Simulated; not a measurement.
Diborane 1,2-di Me (C2H10B2). Charge 0, multiplicity 1. Geometry PBE0-D4/def2-SVP, basis def2-TZVP.

```csv
run,HOMO (eV),LUMO (eV)
A,-8.35,-0.64
B,-10.13,0.88
C,-8.96,-0.05
D,-7.68,-0.92
E,-8.76,-0.26
F,-7.37,-1.27
```

HSE06 is defined as in plane-wave codes, on full-range PBE exchange. Another isomer (singlet) lies 0.04 eV lower at PBE0-D4/def2-TZVP; other spin states weren't run for this one.

The runs used BHLYP, HSE06, PBE, PBE0, r2SCAN, r2SCAN0. Estimate which is which.

A HSE06 (range-separated); B BHLYP (50 % exact exchange); C r2SCAN0 (25 % exact exchange); D r2SCAN (0 % exact exchange); E PBE0 (25 % exact exchange); F PBE (0 % exact exchange). Exact exchange lowers occupied and raises empty levels; among semilocal functionals meta-GGAs tend to open the gap a little, and such runs are hard to tell apart. The gap grows from 6.10 eV (PBE) to 11.00 eV (BHLYP).

Time and hardware: 6 timed runs behind this (inputs of 14 atoms) took 2.9 to 4.9 s of wall time each (median 3.3 s), on 2 threads of Arm Neoverse V1. Of these: PBE0-D4/def2-TZVP single point, 3.2 s. The hosts were shared, so the times are rough. The program was a development build.
